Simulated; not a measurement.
SiMe2(OiPr)2 (C8H20O2Si). Total charge 0; singlet. Geometry r2SCAN-D4/def2-SVP.

```xyz
31

Si   -0.674    0.167    0.799
C    -0.282    0.818    2.504
H    -1.131    1.409    2.883
H     0.599    1.480    2.483
H    -0.090    0.009    3.228
C    -2.140   -0.990    0.828
H    -3.057   -0.450    1.117
H    -1.996   -1.818    1.541
H    -2.310   -1.430   -0.168
O     0.650   -0.592    0.113
C     1.752   -1.213    0.762
C     2.879   -1.323   -0.250
C     1.343   -2.569    1.324
H     2.091   -0.570    1.602
H     2.563   -1.954   -1.096
H     3.778   -1.768    0.205
H     3.138   -0.328   -0.642
H     0.547   -2.463    2.078
H     0.962   -3.212    0.514
H     2.196   -3.076    1.802
O    -1.014    1.475   -0.171
C    -0.606    1.684   -1.521
C    -1.032    3.090   -1.907
C    -1.196    0.621   -2.440
H     0.499    1.611   -1.571
H    -2.130    3.177   -1.862
H    -0.700    3.337   -2.927
H    -0.603    3.823   -1.209
H    -0.825   -0.378   -2.162
H    -2.297    0.625   -2.370
H    -0.913    0.808   -3.488
```

LC-ωPBE has ω = 0.4 bohr⁻¹. Single mean-field runs in def2-TZVP are fitted with def2-universal-jkfit.

Task: Estimate the orbital energies around the gap (eV) with PBE-D4/def2-SVP, r2SCAN-D4/def2-TZVP, r2SCANh-D4/def2-TZVP, PBE0-D4/def2-SVP, LC-ωPBE/def2-TZVP.

Result: 
```tsv
orbital	PBE-D4/def2-SVP	r2SCAN-D4/def2-TZVP	r2SCANh-D4/def2-TZVP	PBE0-D4/def2-SVP	LC-ωPBE/def2-TZVP
HOMO−13	-9.39	-9.85	-10.41	-10.95	-13.95
HOMO−12	-9.23	-9.70	-10.25	-10.80	-13.80
HOMO−11	-9.05	-9.51	-10.07	-10.61	-13.60
HOMO−10	-9.02	-9.46	-10.01	-10.57	-13.50
HOMO−9	-8.76	-9.22	-9.78	-10.34	-13.28
HOMO−8	-8.60	-9.05	-9.62	-10.18	-13.13
HOMO−7	-8.41	-8.82	-9.38	-9.93	-12.84
HOMO−6	-8.36	-8.80	-9.33	-9.89	-12.76
HOMO−5	-8.26	-8.70	-9.24	-9.80	-12.71
HOMO−4	-7.56	-7.90	-8.42	-9.01	-11.85
HOMO−3	-6.78	-7.24	-7.80	-8.35	-11.23
HOMO−2	-6.68	-7.13	-7.69	-8.23	-11.07
HOMO−1	-6.10	-6.59	-7.17	-7.72	-10.59
HOMO	-5.81	-6.27	-6.81	-7.31	-10.12
LUMO	0.53	0.69	0.92	1.37	2.87
LUMO+1	1.26	1.39	1.64	2.15	3.63
LUMO+2	1.34	1.49	1.73	2.22	3.66
LUMO+3	1.49	1.58	1.85	2.40	3.78
LUMO+4	1.71	1.91	2.17	2.64	4.30
LUMO+5	1.89	2.03	2.33	2.87	4.54
```

Wall times with 31 atoms in the input: r2SCANh-D4/def2-TZVP single point, 5.5 s; r2SCAN-D4/def2-TZVP single point, 6 s; LC-wPBE/def2-TZVP single point, 6 s; PBE0-D4/def2-SVP single point, 6 s; PBE-D4/def2-SVP single point, 6.5 s. They ran on one NVIDIA H100 GPU, with 2 threads of AMD EPYC 7R13. Launch command: `dft run in.yaml --threads 2 --pin off --events-out ev --progress --plain --max-ram 32768MiB --backend cuda --devices 0, --max-vram 18GiB`. The times give a sense of scale, and aren't a controlled comparison. The hosts and some GPUs were shared, and the program was a development build.
